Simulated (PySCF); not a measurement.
Intended: CHN, charge -1, doublet, at a GFN2-xTB geometry (a state made from the parent by changing its charge; the spin is typed, not shown lowest) (in this run its highest filled SCF level lies above zero, so its values depend strongly on the basis, on diffuse functions most of all), TPSS/def2-TZVP (PySCF).

Here is a job for PySCF.
```python
from pyscf import gto, scf, dft

mol = gto.Mole()
mol.atom = '''
    C    -0.46891078    0.31035098   -0.08089819
    N     0.61948968   -0.22459892    0.07286548
    H    -1.52296309   -0.28991338   -0.02466928
'''
mol.basis = 'def2-tzvp'
mol.charge = -1
mol.spin = 1
mol.verbose = 4
mol.build()

mf = dft.UKS(mol)
mf.xc = ',tpss'
mf.kernel()
```

The log (banner, timings and long lists left out):

```
PySCF version 2.14.0

[INPUT] verbose = 4
[INPUT] num. atoms = 3
[INPUT] num. electrons = 15
[INPUT] charge = -1
[INPUT] spin (= nelec alpha-beta = 2S) = 1
[INPUT] symmetry False subgroup None
[INPUT] Mole.unit = angstrom
[INPUT] Symbol           X                Y                Z      unit          X                Y                Z       unit  Magmom
[INPUT]  1 C     -0.468910780000   0.310350980000  -0.080898190000 AA   -0.886112951056   0.586478354690  -0.152875423073 Bohr   0.0
[INPUT]  2 N      0.619489680000  -0.224598920000   0.072865480000 AA    1.170665832194  -0.424430446673   0.137695801135 Bohr   0.0
[INPUT]  3 H     -1.522963090000  -0.289913380000  -0.024669280000 AA   -2.877983137921  -0.547856888047  -0.046618182890 Bohr   0.0

nuclear repulsion = 22.5219106253917
number of shells = 26
number of NR pGTOs = 100
number of NR cGTOs = 68
basis = def2-tzvp
ecp = {}

******** <class 'pyscf.dft.uks.UKS'> ********
method = UKS
initial guess = minao
damping factor = 0
level_shift factor = 0
DIIS = <class 'pyscf.scf.diis.CDIIS'>
diis_start_cycle = 1
diis_space = 8
diis_damp = 0
SCF conv_tol = 1e-09
SCF conv_tol_grad = None
SCF max_cycles = 50
direct_scf = True
direct_scf_tol = 1e-13
number electrons alpha = 8  beta = 7
XC library pyscf.dft.libxc version 7.1.2
    S. Lehtola, C. Steigemann, M. J. T. Oliveira, and M. A. L. Marques,  SoftwareX 7, 1–5 (2018)
XC functionals = ,tpss
    J. Tao, J. P. Perdew, V. N. Staroverov, and G. E. Scuseria,  Phys. Rev. Lett. 91, 146401 (2003)
    J. P. Perdew, J. Tao, V. N. Staroverov, and G. E. Scuseria,  J. Chem. Phys. 120, 6898 (2004)
radial grids:
    Treutler-Ahlrichs [JCP 102, 346 (1995); DOI:10.1063/1.469408] (M4) radial grids

becke partition: Becke, JCP 88, 2547 (1988); DOI:10.1063/1.454033
pruning grids: <function nwchem_prune>
grids dens level: 3
symmetrized grids: False
atomic radii adjust function: <function treutler_atomic_radii_adjust>
small_rho_cutoff = 0
Set gradient conv threshold to 3.16228e-05
tot grids = 37832
init E= -81.3136875300332

cycle= 1 E= -80.7702083188514  delta_E= 0.543  |g|= 1.24  |ddm|= 15.9

cycle= 2 E= -78.308944794318  delta_E= 2.46  |g|= 2.75  |ddm|= 15.9

cycle= 3 E= -81.2805349997982  delta_E= -2.97  |g|= 0.685  |ddm|= 2.03

cycle= 4 E= -81.3901994889721  delta_E= -0.11  |g|= 0.575  |ddm|=  7.5

cycle= 5 E= -81.5556837540468  delta_E= -0.165  |g|= 0.119  |ddm|= 1.54

cycle= 6 E= -81.5624304296697  delta_E= -0.00675  |g|= 0.0434  |ddm|= 1.96

cycle= 7 E= -81.5639527121019  delta_E= -0.00152  |g|= 0.00998  |ddm|= 1.28

cycle= 8 E= -81.5640700162875  delta_E= -0.000117  |g|= 0.00293  |ddm|= 0.302

cycle= 9 E= -81.564073025077  delta_E= -3.01e-06  |g|= 0.00135  |ddm|= 0.0252

cycle= 10 E= -81.564074195922  delta_E= -1.17e-06  |g|= 0.000291  |ddm|= 0.0263

cycle= 11 E= -81.5640742466693  delta_E= -5.07e-08  |g|= 4.67e-05  |ddm|= 0.00317

cycle= 12 E= -81.5640742481447  delta_E= -1.48e-09  |g|= 7.03e-06  |ddm|= 0.000803

cycle= 13 E= -81.5640742481743  delta_E= -2.95e-11  |g|= 8.3e-07  |ddm|= 7.92e-05

Extra cycle  E= -81.5640742481718  delta_E= 2.46e-12  |g|= 2.37e-06  |ddm|= 5.97e-05
converged SCF energy = -81.5640742481718  <S^2> = 0.75037396  2S+1 = 2.0003739
```

Task: What went wrong, and how is it mended?

Result: A comma was put ahead of the name, which keeps the correlation part alone. The run ends without an error, but with the wrong result: -81.56407 Eh against -93.43069 Eh for the correct input (11.87 Eh). Signs: functional in use ,tpss in place of tpss; <S^2> 0.75 in place of 0.76. Mend: 'tpss'.
```diff
 mf = dft.UKS(mol)
-mf.xc = ',tpss'
+mf.xc = 'tpss'
 mf.kernel()
```
